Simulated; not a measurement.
Tl III, 79 electrons, occupied as [Xe] 4f14 5d10 6s0.75 5f0.25 (fractional occupations, a model configuration).

All-electron calculation, Dirac Kohn-Sham, revPBE, spin-unpolarised, spherical densities, point nucleus; open shells are shared between the two j in proportion to 2j + 1. Program: a radial shooting solver on a logarithmic mesh with Libxc functionals.

Energy parts (hartree):
| part | energy |
|---|---|
| total | -20288.1231 |
| kinetic | 23519.9400 |
| electron-nucleus | -51221.5435 |
| Hartree | 7795.3082 |
| exchange-correlation | -381.8278 |

Orbitals (lengths in bohr, moments of r in powers of bohr; r(max) is where P^2 peaks; r(90%) holds 90 % of the orbital's charge):
orbital      occ.  eigenvalue (hartree)   <1/r>  r(90%)   r(max)  small-component weight
1s1/2           2             -3142.508   99.56  0.0299  0.01002                9.53e-02
2s1/2           2             -559.6143   24.56   0.107  0.05834                2.19e-02
2p1/2           2             -537.0797   24.49  0.0934  0.04279                2.20e-02
2p3/2           4             -461.1586   19.69   0.105  0.05039                1.94e-02
3s1/2           2             -134.1009   9.007   0.261   0.1642                7.36e-03
3p1/2           2             -123.9670   8.913   0.252   0.1530                7.30e-03
3p3/2           4             -107.0876   7.658   0.275   0.1684                6.55e-03
3d3/2           4             -90.42269   7.557   0.248   0.1309                6.44e-03
3d5/2           6             -86.81898   7.276   0.254   0.1351                6.24e-03
4s1/2           2             -30.48417   3.819   0.562   0.3694                2.52e-03
4p1/2           2             -26.12205   3.708   0.571   0.3672                2.42e-03
4p3/2           4             -22.01897   3.274   0.620   0.3985                2.13e-03
4d3/2           4             -14.91567   3.075   0.646   0.3903                1.93e-03
4d5/2           6             -14.15029   2.976   0.662   0.3998                1.86e-03
5s1/2           2              -5.51183   1.570    1.25   0.8091                6.61e-04
4f5/2           6              -4.98238   2.625   0.740   0.3559                1.49e-03
4f7/2           8              -4.81338   2.587   0.751   0.3604                1.46e-03
5p1/2           2              -4.05094   1.445    1.36   0.8508                5.73e-04
5p3/2           4              -3.30936   1.285    1.50   0.9289                4.83e-04
5d3/2           4              -1.32081  0.9877    2.02    1.095                2.95e-04
5d5/2           6              -1.23758  0.9503    2.09    1.129                2.76e-04
6s1/2        0.75              -0.96929  0.5682    3.27    1.985                1.06e-04
5f5/2    0.107143              -0.18973  0.1884    9.40    5.681                8.51e-06
5f7/2    0.142857              -0.18962  0.1880    9.41    5.688                8.47e-06

The highest occupied level is 5f7/2 at -5.160 eV. The density falls to 0.001 e/bohr^3 at r = 3.60 bohr. Summed over all electrons, <r^2> = 53.62 bohr^2, which gives a Langevin (diamagnetic) susceptibility term of -42.5 x 10^-6 cm^3/mol.

The calculation behind this needed 0.22 s of wall time on one thread (processor not recorded).
